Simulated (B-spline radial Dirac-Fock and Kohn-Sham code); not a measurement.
Scattering functions of Cr⁷⁺

System: the Cr⁷⁺ ion in the configuration [Ne] 3s2 3p5.

Input file task.json (cfg lists n, l and occupation; rrms is the nuclear radius in fm):

```json
{"items": [{
  "Z": 24,
  "q": 7,
  "cfg": [[1, 0, 2], [2, 0, 2], [2, 1, 6], [3, 0, 2], [3, 1, 5]],
  "A": 52,
  "rrms": 3.6452,
  "do": ["scatter"],
  "s": [0.0, 0.06, 0.07, 0.09, 0.12, 0.15, 0.18, 0.23, 0.29, 0.37, 0.46, 0.58, 0.73, 0.92, 1.16, 1.46, 1.83, 2.3, 2.9, 3.64, 4.58, 5.76, 7.25],
  "pz": [0, 0.1, 0.14, 0.19, 0.27, 0.38, 0.53, 0.74, 1.0, 1.4, 2.0, 2.8, 3.9, 5.4, 7.6, 11.0, 15.0, 21.0, 29.0, 40.0, 56.0],
  "hv_scatter": [1000, 2000, 5000, 10000, 17479.3, 50000, 500000, 1000000]
}]}
```

Run with: `python xray_run.py task.json out`

Method: Dirac-Fock orbitals of the configuration average with a finite nucleus. Computed with a radial atomic solver. f₀ is the Fourier transform of the spherical electron density, S the Waller-Hartree incoherent function, and s = sin θ/λ. The electron scattering factor follows from the Mott-Bethe formula f_e = 0.023934 Å⁻¹·(Z − f₀)/s².

| s (Å⁻¹) | f₀ | S | f_e (Å) |
| --- | --- | --- | --- |
| 0 | 17.000 | 0.000 | – |
| 0.06 | 16.830 | 0.198 | 47.671 |
| 0.07 | 16.769 | 0.268 | 35.321 |
| 0.09 | 16.621 | 0.438 | 21.804 |
| 0.12 | 16.337 | 0.758 | 12.737 |
| 0.15 | 15.985 | 1.146 | 8.526 |
| 0.18 | 15.574 | 1.587 | 6.224 |
| 0.23 | 14.786 | 2.400 | 4.169 |
| 0.29 | 13.732 | 3.427 | 2.922 |
| 0.37 | 12.275 | 4.749 | 2.050 |
| 0.46 | 10.744 | 6.062 | 1.499 |
| 0.58 | 9.083 | 7.481 | 1.061 |
| 0.73 | 7.662 | 8.815 | 0.734 |
| 0.92 | 6.557 | 10.065 | 0.493 |
| 1.16 | 5.563 | 11.308 | 0.328 |
| 1.46 | 4.419 | 12.577 | 0.220 |
| 1.83 | 3.198 | 13.739 | 0.149 |
| 2.3 | 2.173 | 14.672 | 0.099 |
| 2.9 | 1.542 | 15.351 | 0.064 |
| 3.64 | 1.223 | 15.858 | 0.041 |
| 4.58 | 1.000 | 16.289 | 0.026 |
| 5.76 | 0.768 | 16.625 | 0.017 |
| 7.25 | 0.528 | 16.838 | 0.011 |

f₀ starts at the number of electrons, 17, and has fallen to half at s ≈ 0.64 Å⁻¹. The sum of ⟨r²⟩ over the electrons is 6.484 bohr². For an ion f_e diverges as s goes to zero, because of the net charge.
